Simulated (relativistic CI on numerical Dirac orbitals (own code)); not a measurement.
Sensitivity of the levels of Rn XXXVIII to α and to the nuclear radius

Computed by Dirac-Coulomb-Breit CI, orbitals from a KLI potential per configuration, derivatives by finite differences, unscaled Slater integrals, QED left out (own radial code, finite nucleus).

Configuration list (outside the closed core [Ar] 3d10 4p6 4d10): 4s2 4f3, 4s2 4f2 5s, 4s2 4f2 5p, 4s2 4f 5s2, 4s2 4f 5s 5p, 4s 4f4, 4s2 4f2 5d, 4s2 4f 5p2. Levels of other configurations are missing.

With x = (α/α₀)² − 1 an excitation energy changes as ω = ω₀ + qx; K = 2q/ω₀ is the relative enhancement. Terms are leading LS components, so labels can repeat. The field-shift factor is F = δν/δ⟨r²⟩ for the transition from the lowest level.

Lowest level 4s2 4f3 4I°_9/2.

| Level | ω₀ (cm⁻¹) | q (cm⁻¹) | F (GHz/fm²) |
| --- | --- | --- | --- |
| 4s2 4f3 4F°_3/2 | 55402.6 | 2135 | 0.937 |
| 4s2 4f3 4I°_11/2 | 63238.1 | 68610 | 4.97 |
| 4s2 4f3 4G°_5/2 | 85644.2 | 11350 | 1.97 |
| 4s2 4f3 2G°_9/2 | 95270.9 | 63410 | 5.15 |
| 4s2 4f3 4I°_13/2 | 102213.3 | 85540 | 6.58 |
| 4s2 4f3 4F°_5/2 | 114366.4 | 67240 | 5.65 |
| 4s2 4f3 4S°_3/2 | 115149.2 | 69600 | 5.78 |
| 4s2 4f3 2G°_7/2 | 116253.9 | 68680 | 5.78 |
| 4s2 4f3 2K°_15/2 | 128886.5 | 86810 | 7.1 |
| 4s2 4f3 4G°_7/2 | 137530.2 | 75560 | 6.49 |
| 4s2 4f3 2H°_11/2 | 155788.1 | 81290 | 7.14 |
| 4s2 4f3 4D°_1/2 | 158203.7 | 69980 | 6.49 |
| 4s2 4f3 2K°_13/2 | 158451.6 | 118800 | 9.37 |
| 4s2 4f3 4D°_3/2 | 159942.7 | 71340 | 6.59 |
| 4s2 4f3 4D°_5/2 | 162197.4 | 62960 | 6.13 |
| 4s2 4f3 4F°_9/2 | 162568.5 | 103400 | 8.51 |
| 4s2 4f3 4G°_9/2 | 183260.6 | 125000 | 10.1 |
| 4s2 4f3 2L°_15/2 | 184988.4 | 131400 | 10.5 |
| 4s2 4f3 2G°_7/2 | 186784.9 | 136800 | 10.8 |
| 4s2 4f3 2H°_11/2 | 191540.6 | 123500 | 10.1 |
| 4s2 4f3 2D°_3/2 | 198640.3 | 130000 | 10.6 |
| 4s2 4f3 2D°_5/2 | 212136.4 | 137500 | 11.2 |
| 4s2 4f3 2H°_9/2 | 222153.0 | 127800 | 10.9 |

At this charge energies of transitions that change n are usually good to better than 1 %, and those within a shell (Δn = 0) to a few per cent. Terms inside the open d or f shell come out 10 to 20 % too wide with unscaled integrals.

(1) Which transition from the lowest level has the largest |K|?

Answers

(1) 4s2 4f3 4I°_11/2 at 63238.1 cm⁻¹, K = 2.17.
